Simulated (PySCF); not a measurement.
Compound: Ag(dadH)(OH)2, C₂H₆AgN₂O₂ (doublet state).
Bonds: Ag1–N2, Ag1–N5, Ag1–O10, Ag1–O12, N2–C3, C3–C4, C4–N5. Hydrogens: H6 on N2; H7 on C3; H8 on C4; H9 on N5; H11 on O10; H13 on O12.

Method: PBE0-D3(BJ)/def2-SVP geometry optimisation, gas phase, def2 core potentials past Kr (PySCF 2.14.0); unrestricted, density fitting, grid level 1; the optimiser is geomeTRIC in internal coordinates, started from a GFN2-xTB structure with every atom displaced at random (about 0.03 Å).

Geometry at step 2:
```
atom  x, y, z in Å
Ag1    -0.6689   -0.6331    0.0369
N2      1.4059   -0.5399    0.0741
C3      1.6980    0.7658   -0.0258
C4      0.7816    1.8809   -0.1158
N5     -0.3831    1.3582   -0.1142
H6      2.0875   -1.3046    0.1238
H7      2.7223    0.9773   -0.0446
H8      1.0185    2.9548   -0.1762
H9     -1.1311    2.0218   -0.1005
O10    -2.5869   -0.5446    0.0206
H11    -2.8849   -1.4391   -0.1635
O12    -0.5791   -2.6442    0.1711
H13    -1.4491   -2.9054    0.3362
```

Q: Give the atomic forces at this geometry.

A: 
| atom | Fx (eV/Å) | Fy (eV/Å) | Fz (eV/Å) |
| --- | --- | --- | --- |
| Ag1 | 1.768 | -1.849 | 0.181 |
| N2 | -2.223 | 1.663 | -0.030 |
| C3 | 1.349 | 0.566 | -0.096 |
| C4 | 3.508 | -3.128 | 0.335 |
| N5 | -4.355 | 0.540 | -0.158 |
| H6 | -0.248 | 0.688 | -0.080 |
| H7 | 2.167 | 0.572 | -0.050 |
| H8 | 0.060 | -0.404 | 0.074 |
| H9 | -1.097 | 0.177 | -0.072 |
| O10 | -0.413 | 0.278 | 0.079 |
| H11 | -0.145 | -0.228 | -0.078 |
| O12 | 2.063 | 1.938 | -0.627 |
| H13 | -2.433 | -0.813 | 0.522 |

The largest, 4.71 eV/Å, acts on C4; the rms over all components is 1.437 eV/Å. The forces sum to zero within rounding, as they must for an isolated molecule in no field.

Q: Give the force on C4 in Eh/bohr and in nN.

A: 4.712 eV/Å ÷ 51.422 = 0.09163 Eh/bohr, and 4.712 eV/Å × 1.602 = 7.55 nN.

Q: How far is this geometry from the end of the optimisation?

A: 0.965 eV above it, and 0.145 Å rms away after alignment. The bonds farthest from their final lengths, with half the difference of the two atoms' forces along the bond (positive lengthens):

```
   bond  now (Å)  final (Å)  force along bond (eV/Å)
Ag1–O12    2.018      1.944                    -1.91
  C4–N5    1.277      1.328                    +2.84
 Ag1–N2    2.077      2.026                    -1.92
  C3–H7    1.046      1.095                    +0.40
O12–H13    0.923      0.967                    +2.61
  C3–C4    1.446      1.404                    -2.12
```

The angle farthest from its final value is N2–C3–C4, 128.1° against 116.4°.

Of the 6 listed bonds off by 0.010 Å or more, this force points towards the final length in 6.

What follows is the cost of the whole optimisation. Time: 5.1 min of wall time; peak memory 0.67 GiB. Hardware: Intel Xeon Platinum 8488C, one thread, no GPU, shared host with 96 logical CPUs at a one-minute load of 68.
